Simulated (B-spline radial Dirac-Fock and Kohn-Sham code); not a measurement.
Auger decay of the L1 hole in Fr⁷⁺

System: francium as Fr⁷⁺, [Xe] 4f14 5d10 6s2.

Input file task.json (cfg lists n, l and occupation; rrms is the nuclear radius in fm):

```json
{"items": [{
  "Z": 87,
  "q": 7,
  "cfg": [[1, 0, 2], [2, 0, 2], [2, 1, 6], [3, 0, 2], [3, 1, 6], [3, 2, 10], [4, 0, 2], [4, 1, 6], [4, 2, 10], [4, 3, 14], [5, 0, 2], [5, 1, 6], [5, 2, 10], [6, 0, 2]],
  "A": 223,
  "rrms": 5.6951,
  "do": ["binding", "quiet", "decay"],
  "holes": ["K", "L1", "L2", "L3", "M1", "M2", "M3", "M4", "M5", "N1", "N2", "N3", "N4", "N5", "N6", "N7"]
}]}
```

Command: `python xray_run.py task.json out`

Model: independent-particle rates on relativistic LDA orbitals of the hole state (multipoles up to L = 3, Coulomb Auger matrix elements, transition energies from Dirac-Fock). Program: a radial B-spline solver. Kinetic energies are configuration averages from the vacuum level; the two-hole energies are estimated from single-hole states.

```
transition  kinetic energy (eV)  width (meV)  share (%)
   L1-L2N5                22.76         95.2        0.7
   L1-L3M4                256.6         3430       25.8
   L1-L2N6                343.0          203        1.5
   L1-L2N7                350.9          270        2.0
   L1-L2O1                380.4         72.2        0.5
   L1-L3M5                401.5         4330       32.5
   L1-L3N1               2309.4          252        1.9
   L1-L3N2               2455.1          102        0.8
   L1-L3N3               2629.0          132        1.0
   L1-L3N4               2865.5          475        3.6
   L1-L3N5               2899.2          571        4.3
   L1-L3N6               3217.9          351        2.6
   L1-L3N7               3225.9          428        3.2
   L1-L3O4               3438.4         79.1        0.6
   L1-L3O5               3444.2         93.6        0.7
   L1-M1M1               9145.4         73.4        0.6
   L1-M1M2               9491.0          153        1.1
   L1-M1M3              10155.0          234        1.8
   L1-M1M4              10670.4          177        1.3
   L1-M1M5              10807.2          219        1.6
   L1-M2M5              11133.5         83.7        0.6
   L1-M4M5              12319.2          304        2.3
   L1-M5M5              12457.7         79.8        0.6
   L1-M1N3              13004.7         58.1        0.4
```

Coster-Kronig rates are the weakest part of this model and often come out 1.5 to 2.5 times too large. The listed channels hold 92 % of the non-radiative rate. Summed by principal shells, of 13.3 eV in all: LLM 58.3 %, LLN 21.6 %, LMM 10.4 %, LMN 4.4 %, LLO 3.6 %, LMO 0.8 %.

Values without a named source are computed, but for edge energies of neutral atoms, which are taken from tables.
